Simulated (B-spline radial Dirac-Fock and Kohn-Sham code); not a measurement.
Core and valence levels of Cf⁴³⁺

System: the Cf⁴³⁺ ion, configuration 1s2 2s2 2p6 3s2 3p6 3d10 4s2 4p6 4d10 4f9; nuclear rms radius 5.8435 fm (A = 251).

Level of theory: Dirac-Fock energy differences between relaxed states, corrected for Breit and QED terms; a radial atomic solver. Correlation and solid-state effects are left out. Energies are counted from the vacuum level.

All terms are in eV, carry their sign (relaxation lowers the binding energy) and add up to the binding energy; ⟨r⟩ is the mean radius of the orbital in the initial state.

```csv
subshell,−ε (Koopmans),relaxation,Breit,self-energy,vacuum polarisation,binding energy,⟨r⟩ (bohr)
K (1s),137721.1,-85.95,-599.60,-443.93,122.14,136713.7,0.012
L1 (2s),27953.9,-42.44,-77.88,-76.07,20.41,27777.9,0.051
L2 (2p1/2),27053.5,-48.57,-128.64,-9.33,3.06,26870.0,0.041
L3 (2p3/2),21778.3,-41.35,-65.46,-7.20,-0.55,21663.8,0.052
M1 (3s),8533.8,-16.84,-16.67,-18.08,4.88,8487.0,0.133
M2 (3p1/2),8124.7,-18.38,-27.41,-2.77,0.83,8077.0,0.125
M3 (3p3/2),6867.8,-15.11,-13.39,-2.06,-0.16,6837.1,0.144
M4 (3d3/2),6237.9,-18.37,-12.24,0.97,-0.19,6208.1,0.124
M5 (3d5/2),5994.0,-17.28,-8.39,0.36,-0.17,5968.5,0.129
N1 (4s),3429.7,-3.43,-4.83,-5.30,1.44,3417.6,0.281
N2 (4p1/2),3240.2,-3.65,-7.70,-0.79,0.25,3228.3,0.278
N3 (4p3/2),2873.2,-2.70,-3.59,-0.60,-0.05,2866.3,0.310
N4 (4d3/2),2575.2,-3.07,-3.04,0.25,-0.05,2569.3,0.301
N5 (4d5/2),2506.5,-2.76,-1.98,0.08,-0.05,2501.8,0.310
"N6,7 (4f)",2127.0,-3.45,-0.68,0.20,-0.03,2123.1,0.290
```

For the deepest level, K (1s), the Breit terms make up -0.439 % of the binding energy, QED -0.235 % and orbital relaxation -0.063 %.

Spin-orbit splittings: 2p 5206.2 eV, 3p 1239.9 eV, 3d 239.6 eV, 4p 362.0 eV, 4d 67.51 eV.

Going to the tabulated ground configuration of the next ion removes an electron from N6,7 (4f), computed at 2123.1 eV. NIST lists 2050 ± 100 eV as the ionisation energy of this species (theoretical), -73.07 eV from the computed value, within the stated uncertainty.
